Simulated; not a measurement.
`[F][Zn][CH2]Cl` + `O[SiH3]` → `[F][Zn][O][SiH3]` + `CCl`  (ligand exchange at a Zn–C bond)

Program: an electronic-structure code. Geometries: PBE0-D4/def2-TZVP. ΔE: electronic, gas phase. CCSD(T)/CBS adds triple-zeta CCSD(T) − MP2 to the extrapolated MP2 energy (def2 sets, frozen cores). This one scheme is used for every species. DFT in def2-TZVPP. B3LYP here is the variant with VWN-RPA as its local correlation; programs differ in this. HSE06 is defined as in plane-wave codes. Scalar relativity is left out up to krypton. Each species was taken in one conformer, which may not be the lowest.

`[F][Zn][CH2]Cl`:

Cartesian coordinates in Å:
```
F 0.147 -1.166 2.735
Zn -0.020 -0.505 1.126
C -0.178 0.231 -0.647
Cl 1.400 0.933 -1.126
H -0.916 1.031 -0.700
H -0.434 -0.524 -1.388
```

`O[SiH3]`:

Cartesian coordinates in Å:
```
O -1.113 -0.630 0.086
Si 0.246 0.272 -0.147
H -1.088 -1.311 0.759
H 0.631 1.016 1.084
H -0.081 1.227 -1.231
H 1.404 -0.573 -0.551
```

`[F][Zn][O][SiH3]`:

```xyz
7

F    -2.071    1.578    2.671
Zn   -1.325    0.900    1.258
O    -0.637    0.236   -0.203
Si    0.692   -0.501   -0.787
H     0.494   -0.767   -2.235
H     1.903    0.350   -0.614
H     0.943   -1.795   -0.090
```

`CCl`:

Cartesian coordinates in Å:
```
C 0.054 -0.100 -0.092
Cl -0.597 1.113 1.026
H 1.119 0.078 -0.216
H -0.459 -0.003 -1.047
H -0.117 -1.088 0.329
```

```csv
level,ΔE (kcal/mol),difference from CCSD(T)/CBS
PBE-D4,-11.9,4.7
revPBE-D4,-12.1,4.5
BLYP-D4,-13.7,2.9
r2SCAN-D4,-14.6,2.0
B97M-V,-16.0,0.6
PBE0-D4,-13.7,2.9
B3LYP-D4,-15.0,1.6
r2SCAN0-D4,-15.5,1.1
HSE06-D4,-13.7,2.9
BHLYP-D4,-17.4,-0.8
CAM-B3LYP-D4,-16.1,0.5
ωB97X-V,-16.0,0.6
ωB97M-V,-14.4,2.2
B2PLYP,-16.2,0.4
PBE-QIDH,-16.0,0.6
PBE,-12.0,4.6
revPBE,-12.3,4.3
BLYP,-13.8,2.8
r2SCAN,-14.6,2.0
PBE0,-13.7,2.9
B3LYP,-15.1,1.5
r2SCANh,-15.0,1.6
HSE06,-13.7,2.9
BHLYP,-17.4,-0.8
CAM-B3LYP,-16.1,0.5
LC-ωPBE,-15.5,1.1
HF/def2-SVP,-23.5,-6.9
MP2/def2-SVP,-20.9,-4.3
CCSD/def2-SVP,-21.3,-4.7
CCSD(T)/def2-SVP,-20.8,-4.2
HF/def2-TZVPP,-21.6,-5.0
MP2/def2-TZVPP,-16.4,0.2
CCSD/def2-TZVPP,-17.4,-0.8
CCSD(T)/def2-TZVPP,-16.7,-0.1
HF/def2-QZVPP,-22.8,-6.2
MP2/def2-QZVPP,-16.7,-0.1
SCS-MP2/def2-QZVPP,-18.1,-1.5
HF/CBS(def2),-22.9,-6.3
MP2/CBS(def2),-16.3,0.3
CCSD/CBS(def2),-17.3,-0.7
CCSD(T)/CBS,-16.6,0
```

Largest T1 diagnostic among the species: 0.017.

In def2-TZVPP, CCSD(T) changes the Hartree–Fock value by +5.0 kcal/mol (the triples alone add +0.8 kcal/mol) and MP2 by +5.2 kcal/mol. From PBE to PBE0 (25 % exact exchange), in def2-TZVPP and without D4, ΔE moves by −1.8 kcal/mol. At CCSD(T), def2-SVP lies −4.2 kcal/mol from the extrapolated value and def2-TZVPP −0.1 kcal/mol.

Wall-clock times of runs on species here (5 to 7 atoms): CCSD(T)/def2-SVP single point (2 runs), 0.4 to 0.45 s each on 2 threads; PBE-D4/def2-TZVPP single point (4 runs), 1.1 to 2.2 s each on 2 to 4 threads; LC-wPBE/def2-TZVPP single point (2 runs), 1.9 to 2.3 s each on 4 threads; r2SCAN0-D4/def2-TZVPP single point (4 runs), 1.9 to 5.5 s each on 2 to 4 threads; B97M-V/def2-TZVPP single point (4 runs), 3.5 to 7 s each on 2 to 4 threads; PBE0-D4/def2-TZVP vibrational analysis (4 runs), 16 to 75 s each on 2 to 4 threads. The processor was Arm Neoverse V1 (where recorded). Some hosts were shared with other jobs. The program was a development build.
